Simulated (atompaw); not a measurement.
LDA (PW92) PAW (atompaw) dataset for selenium (Se), scalar-relativistic all-electron reference.

atompaw 4.2.0.5 input, output lines left out:

```
Se 34
LDA-PW scalarrelativistic loggrid 1500 logderivrange -6 5 276
4 4 3 0 0 0
4 1 3.5
0 0 0
c
c
c
v
c
c
v
v
2
1.55 1.40 1.50 1.30
y
-0.65
n
y
1.35
n
y
-0.55
n
custom rrkj vanderbiltortho sinc
bessel
1.55
1.55
1.55
1.55
1.00
1.00
```

What the tests gave:

| Quantity | Value |
| --- | --- |
| Cutoffs needed | 160 Ry and 260 Ry (the cutoffs (Ry, on a coarse ladder) from which the occupation-weighted sum of valence levels, in a spherical-Bessel basis at the reference potential, stays within 10 and 1 mRy of its value at 400 Ry) |
| Ghost test | no extra level below or beside the all-electron valence levels (s, p, d, f tested) (spherical-Bessel basis up to 400 Ry, 20 bohr box) |
| Lowest eigenvalue of the overlap operator | 0.42 (s channel) |
| Overlap eigenvalues printed by atompaw (projector basis) | 0.449, 0.786, 3.42, 26.7, 447, 1.19e+03 |
| Share of each valence orbital outside the PAW sphere | 4s 59 %, 4p 77 %, 3d 1 % |

Generation and tests took about 2.8 s on one core of a shared server CPU.
